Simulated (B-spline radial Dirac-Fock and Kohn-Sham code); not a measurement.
# Atomic SCF run for Ac²⁺

ΔSCF core binding energies without Breit or QED terms, calculated with a radial finite-basis atomic code. Keys: rel is the Hamiltonian (dirac, or spin-free x2c and nr, where L3 and M5 stand for the whole 2p and 3d shells), method is hf or an exchange,correlation pair (spin-unpolarised, also for the hole states), nuc the nuclear model, radius_factor scales its radius, rmax is the box in bohr, h the logarithmic mesh step, order the B-spline order, points the quadrature points per cell, c_factor scales the speed of light, and damp, ndamp, maxit and tol steer the iteration. The run stops when the commutator error falls below 10·tol·max(1, Z/10), or the numerical noise floor, and the energy has settled to about 1e-8 Ha; the virial ratio is −V/T.

Input (task.json):

```json
{"items": [{"Z": 89, "q": 2, "cfg": [[1, 0, 2], [2, 0, 2], [2, 1, 6], [3, 0, 2], [3, 1, 6], [3, 2, 10], [4, 0, 2], [4, 1, 6], [4, 2, 10], [4, 3, 14], [5, 0, 2], [5, 1, 6], [5, 2, 10], [6, 0, 2], [6, 1, 6], [7, 0, 1]], "A": 227, "rrms": 5.6697, "do": "settings", "holes": ["K", "L3", "M5"],
  "settings": [{"rel": "dirac", "method": "pbe,pbe", "nuc": "fermi", "radius_factor": 1.0, "rmax": 45.0, "h": 0.3, "order": 8, "points": 10, "c_factor": 1.0, "maxit": 60, "damp": 0.5, "ndamp": 3, "tol": 1e-08}]}]}
```

Command: `python xray2_run.py task.json out`

Ground-state iterations:

```
iter   energy (Ha)        error
   1   -25769.83349393  3.62e+00
   2   -25772.35128160  1.71e-01
   3   -25772.79292775  6.58e-02
   4   -25772.83321550  2.76e-02
   5   -25772.83646865  6.08e-03
   6   -25772.83712497  1.59e-03
   7   -25772.83715786  1.55e-04
   8   -25772.83715811  4.14e-05
   9   -25772.83715815  3.15e-06
  10   -25772.83715815  2.17e-07
```

The ground state converged in 10 iterations, with total energy -25772.83716 Ha, virial ratio 1.83135 and highest orbital energy -14.63 eV. ΔSCF binding energies: K (1s) 107504.6 eV, L3 (2p3/2) 15890.0 eV, M5 (3d5/2) 3222.4 eV.
